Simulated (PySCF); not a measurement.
**Au2O(CH3)4 at several levels of theory**

Computed with PySCF 2.14.0 (density fitting, no spin-orbit coupling) at the geometry relaxed with r2SCAN:

```xyz
19
Au2O(CH3)4 (singlet)
Au    0.0000    0.0000    1.2597
Au    0.0000    0.0000   -2.5990
O     0.0000    0.0000   -0.6796
C     0.0000    1.3939    2.7662
H     0.0000    2.3619    2.2420
H    -0.9056    1.2813    3.3777
H     0.9056    1.2813    3.3777
C     0.0000   -1.3939    2.7662
H     0.0000   -2.3619    2.2420
H     0.9056   -1.2813    3.3777
H    -0.9056   -1.2813    3.3777
C     0.0000    2.1099   -2.6708
H     0.0000    2.4301   -3.7310
H    -0.8960    2.5177   -2.1763
H     0.8960    2.5177   -2.1763
C     0.0000   -2.1099   -2.6708
H     0.0000   -2.4301   -3.7310
H     0.8960   -2.5177   -2.1763
H    -0.8960   -2.5177   -2.1763
```

```csv
level,basis,state,HOMO (eV),gap (eV),charge on Au1 (e),dipole about the centre of mass (D),largest force component (eV/Å)
r2SCAN,"Au def2-SVP with ECP60, O def2-SVP, C def2-SVP, H def2-SVP",singlet,-5.07,0.75,0.41,3.02,0.04
revPBE,the same,singlet,-4.87,0.54,0.34,2.86,0.48
M06-L,the same,singlet,-4.96,0.86,0.54,2.69,0.47
BP86,the same,singlet,-5.03,0.46,0.33,2.98,0.31
```

Charges are Mulliken's, which hang on the basis. The relaxation used the grid (50, 194), these runs (75, 302) or, all-electron (x2c bases, spin-free X2C Hamiltonian), (99, 590).

(1) What does HF with Au def2-SVP with ECP60, O def2-SVP, C def2-SVP, H def2-SVP give here?

No frequency check is given that shows the relaxed geometry to be a minimum. The gap of the closed shell is small, and it wasn't tested for a lower spin-broken solution at this geometry.

Small gap, closed shell not tested for a spin-broken solution: revPBE, M06-L, BP86.

Results:

(1) state singlet, HOMO (eV) -8.12, gap (eV) 8.02, charge on Au1 (e) 0.65, dipole about the centre of mass (D) 2.64, largest force component (eV/Å) 1.89. Time: 9.1 s on 4 threads of Arm Neoverse V1, on a shared host, from an already converged density.
